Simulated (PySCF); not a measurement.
This PySCF input asks for the NMR shieldings of SMILES C[Si](P)(P)[C@@H]1CC[C@@H]1C#N, C$_{6}$H$_{13}$NP$_{2}$Si; the geometry comes from PBE0-D3(BJ)/def2-SVP.

```python
import basis_set_exchange as bse
import numpy as np
from pyscf import gto, dft
from pyscf.prop import nmr

atoms = """
C    -1.983468   -1.150407   -1.314046
Si   -0.970557    0.158889   -0.418851
P    -1.464337   -0.003701    1.794214
P    -1.372862    2.138219   -1.448008
C     0.861762   -0.284238   -0.674802
C     1.302908   -1.604789    0.007835
C     2.003309   -0.785670    1.102990
C     1.940397    0.452721    0.176397
C     1.620340    1.740969    0.767247
N     1.324710    2.753748    1.246261
H    -1.753818   -1.142755   -2.391290
H    -1.767089   -2.156151   -0.921001
H    -3.061823   -0.964050   -1.194552
H    -1.072314    1.330060    2.113891
H    -2.838812    0.333119    1.594923
H    -0.904288    2.949296   -0.372423
H    -2.737824    2.175732   -1.023867
H     1.041706   -0.224767   -1.761143
H     2.013642   -2.171441   -0.612779
H     0.512569   -2.294036    0.342841
H     1.364208   -0.655898    1.988661
H     3.003730   -1.099843    1.431130
H     2.875192    0.564240   -0.396167
"""
names = dict.fromkeys(["C", "Si", "P", "N", "H"], "pcSseg-1")
basis = {el: gto.basis.parse(bse.get_basis(n, elements=[el], fmt="nwchem")) for el, n in names.items()}
mol = gto.M(atom=atoms, basis=basis, charge=0, verbose=0)
mf = dft.RKS(mol, xc="PBE0")
mf.grids.level = 2
mf.grids.alignment = dft.numint.BLKSIZE   # the property module wants whole blocks of grid points
mf.conv_tol = 1e-9
mf.kernel()

calc = nmr.RKS(mf)   # GIAO
C = mf.mo_coeff
Co = C[:, mf.mo_occ > 0]
resp = mf.gen_response(singlet=True, hermi=2)
def vind(x):   # induced exchange potential for any number of trial vectors
    d = np.einsum("pi,xij,qj->xpq", C, 2 * x.reshape(-1, C.shape[1], Co.shape[1]), Co, optimize=True)
    return np.einsum("xpq,pi,qj->xij", resp(d - d.transpose(0, 2, 1)), C, Co, optimize=True).ravel()
mo1, _ = nmr.rhf.solve_mo1(calc, with_cphf=vind)
sigma = calc.kernel(mo1)
for i, s in enumerate(sigma):   # ppm
    print("%2d %-2s %9.2f" % (i, mol.atom_pure_symbol(i), np.trace(s) / 3))
```

Question: What does it print?

Answer: 
```
 0 C     185.39
 1 Si    339.66
 2 P     553.32
 3 P     551.28
 4 C     156.14
 5 C     162.61
 6 C     156.61
 7 C     161.02
 8 C      56.09
 9 N     -44.38
10 H      31.07
11 H      30.88
12 H      31.15
13 H      28.47
14 H      29.49
15 H      28.27
16 H      29.54
17 H      29.48
18 H      29.07
19 H      29.48
20 H      28.92
21 H      29.19
22 H      28.30
```

These numbers come from an equivalent density-fitted implementation of the same equations, which agrees with the script to about 0.01 ppm for H and up to a few tenths of a ppm for heavy atoms, so last digits may differ.

Question: Turn these shieldings into chemical shifts. Chemical shifts δ = σref − σ; 13C (184.41 ppm) and 29Si (351.99 ppm) and 1H (31.27 ppm) vs TMS; H3PO4 for 31P (310.13 ppm); 15N (265.67 ppm) vs NH3, all at this level.

Answer: Averaging equivalent atoms: C 8: 128.3; C 4: 28.3; C 6: 27.8; C 7: 23.4; C 5: 21.8; C 0: -1.0; Si 1: 12.3; P 3: -241.1; P 2: -243.2; N 9: 310.1; H 22: 2.97; H 15/16: 2.36; H 20: 2.34; H 13/14: 2.29; H 18: 2.19; H 21: 2.08; H 19: 1.78; H 17: 1.78; H 10/11/12: 0.23 ppm. Experimental scales use liquid or dissolved standards, which lie at an offset from isolated NH3 (liquid NH3: subtract about 20 ppm) and H3PO4. Unscaled 15N shifts of sp2 nitrogen come out 20 to 40 ppm too high even then.

Size and cost of the density-fitted run: 256 basis functions, 92 s wall time on 1 thread of an Arm Neoverse V2, shared host.
